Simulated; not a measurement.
Program: an electronic-structure code.

Input:

```yaml
accuracy: low
crystal:
  lattice:
    - [5.727565, 0.0, 0.0]
    - [2.863782, 4.960217, 0.0]
    - [0.0, 0.0, 16.676537]
  atoms:
    - { symbol: Al, position: [0.16666667, 0.16666668, 0.05996452] }
    - { symbol: Al, position: [0.66666667, 0.16666671, 0.05996452] }
    - { symbol: Al, position: [0.1666667, 0.66666668, 0.05996452] }
    - { symbol: Al, position: [0.66666669, 0.66666671, 0.05996452] }
    - { symbol: Al, position: [-0.09993444, 0.3139691, 0.21063863] }
    - { symbol: Al, position: [0.40467731, 0.31398302, 0.2033334] }
    - { symbol: Al, position: [-0.11427194, 0.84108677, 0.1857478] }
    - { symbol: Al, position: [0.33676414, 0.86081516, 0.20358094] }
    - { symbol: Al, position: [0.25586471, 0.13686359, 0.35473703] }
    - { symbol: Al, position: [0.72203669, 0.17287399, 0.34241674] }
    - { symbol: Al, position: [0.21243987, 0.63749744, 0.34256733] }
    - { symbol: Al, position: [0.69107917, 0.69811447, 0.35417162] }
basis:
  ecutwfc: 420.0
kpoints:
  mp_grid: { grid: [3, 3, 1] }
hamiltonian:
  xc: lda
scf:
  occupations: { method: fermi_dirac, width: 0.05 }
  lower_state_search: "off"
  max_iter: 55
md:
  timestep: 3.0
  n_steps: 25
  ensemble: nve
  temperature: 1350.0
  initial_velocities: maxwell_boltzmann
  seed: 531440
  constraints: [{ sites: [0, 1, 2, 3] }]
  friction: 0.01
```

Launched with:

```bash
$ dft run input.yaml --threads 1 --pin off --max-ram 3072MiB --backend cpu --events-out ev --progress --plain --runs-dir out
```

**Question.** Does this input run?

**Answer.** The program refused the input.

```
Error: invalid value for `md.friction`: only applies to ensemble: nvt_langevin or npt_langevin — drop it or switch ensemble
```

Run time: the LDA dynamics run behind this (12 atoms in its input) lasted 0.02 s of wall time on one thread of AMD EPYC 9R45 (Zen 5). The host was shared with other jobs. The program was a development build.
